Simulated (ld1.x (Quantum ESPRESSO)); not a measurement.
## Pseudopotential generation for Ba: TM, PBEsol, scalar-relativistic.

ld1.x (Quantum ESPRESSO) 7.5 input, shortened:

```
&input
   title='Ba', zed=56., rel=1, dft='PBESOL', iswitch=3,
   config='[Xe] 5d0 6s2 6p0'
 /
 &inputp
   pseudotype=2, tm=.true., lloc=-1, rcloc=2.45,
   nlcc=.true., new_core_ps=.true., rcore=1.15
 /
3
5S  1  0   2.00   0.00  2.40  2.40  0.0
5P  2  1   6.00   0.00  2.25  2.25  0.0
5D  3  2   0.00   0.00  3.25  3.25  0.0
 &test
   configts(1)='5s2 5p6 5d0 6s2 6p0'
 /
```

Occupied shells without a wave of their own: 6s. They enter only through the test configuration that unscreens the potential, and ld1.x also counts them in the model core charge.

Problem. Estimate the cutoffs (Ry, on a coarse ladder) from which the occupation-weighted sum of valence levels, in a spherical-Bessel basis at the reference potential, stays within 10 and 1 mRy of its value at 400 Ry.

Solution. 25 Ry and 45 Ry.

Problem. What does a ghost test show?

Solution. No extra level below or beside the all-electron valence levels (s, p, d, f tested).

Problem. Tests: 5s2 5p6 5d0 6s1 6p0; 5s2 5p6 5d0 6s0 6p0; 5s2 5p6 5d0 6s1.5 6p0; 5s2 5p6 5d0.5 6s1.5 6p0; 5s1 5p6 5d0 6s2 6p0; 5s2 5p6 5d1 6s1 6p0; 5s2 5p6 5d0 6s1 6p1. Which has the largest error in its energy relative to the reference configuration, and how large is it?

Solution. 5s2 5p6 5d0 6s0 6p0, with -929 meV (all-electron minus pseudo) on +15.28 eV.

ld1.x takes every shell without a wave as core, so the model core holds the 6s electrons as well and exchange and correlation see them twice. This cancels in the reference configuration, but the file is broken for other ones, and its errors say nothing about a proper core correction.

The run behind this took 1.8 s of wall time on one thread (processor not recorded).
